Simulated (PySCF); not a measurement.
All of these have the formula C5H6O2. Computed with PySCF 2.14.0, density-fitted response routines, TDDFT CAM-B3LYP/def2-SVPD, vertical, gas phase, core orbitals frozen in the response. Geometries: PBE0-D3(BJ)/def2-SVP; one conformer of each isolated species. Triplets are in the Tamm–Dancoff approximation.

A. `COc1ccoc1`
B. `COc1ccco1`
C. `C=C=CC(=O)OC`

Lowest singlet levels (six at most, fewer where fewer were computed) with oscillator strengths:

1. 5.70 eV (f 0.001); 5.88 eV (f 0.191); 6.39 eV (f 0.019); 6.64 eV (f 0.001); 6.92 eV (f 0.067); 7.02 eV (f 0.007); T1 3.91 eV
2. 5.16 eV (f 0.000); 5.58 eV (f 0.000); 6.17 eV (f 0.000); 6.44 eV (f 0.426); 7.24 eV (f 0.043); 7.51 eV (f 0.514)
3. 6.02 eV (f 0.109); 6.19 eV (f 0.013); 6.65 eV (f 0.007); 6.84 eV (f 0.057); 6.87 eV (f 0.015); 7.39 eV (f 0.025); T1 4.02 eV

Question: Match each spectrum to its molecule.

Answer: 1 = B, 2 = C, 3 = A.
- A: S1 at 6.02 eV, HOMO→LUMO+1 (96%); Löwdin shares by element: HOMO carbon 65% or more, oxygen 15% or more (atoms not listed hold the other 20%); LUMO carbon 38% or more, hydrogen 21% or more (atoms not listed hold the other 41%); HOMO -7.62 and LUMO 1.34 eV; point group Cs.
- B: S1 at 5.70 eV, HOMO→LUMO (80%); Löwdin shares by element: HOMO carbon 60% or more, oxygen 16% or more (atoms not listed hold the other 24%); LUMO carbon 39% or more, oxygen 10% or more, hydrogen 9% or more (atoms not listed hold the other 42%); HOMO -7.14 and LUMO 1.33 eV; point group Cs.
- C: S1 at 5.16 eV, HOMO-1→LUMO (78%), HOMO→LUMO (15%); Löwdin shares by element: HOMO (one of a set within 0.03 eV) carbon 70% or more, oxygen 13% or more (atoms not listed hold the other 17%); LUMO carbon 60% or more, oxygen 13% or more (atoms not listed hold the other 28%); HOMO -9.42 and LUMO -0.10 eV; point group Cs, 3 of its 6 listed states under f = 0.0005.

Cost: 3 timed runs behind this (TDDFT CAM-B3LYP/def2-SVPD; inputs of 13 atoms) needed 64 s to 2.9 min of wall time each, on one thread (processor not recorded).
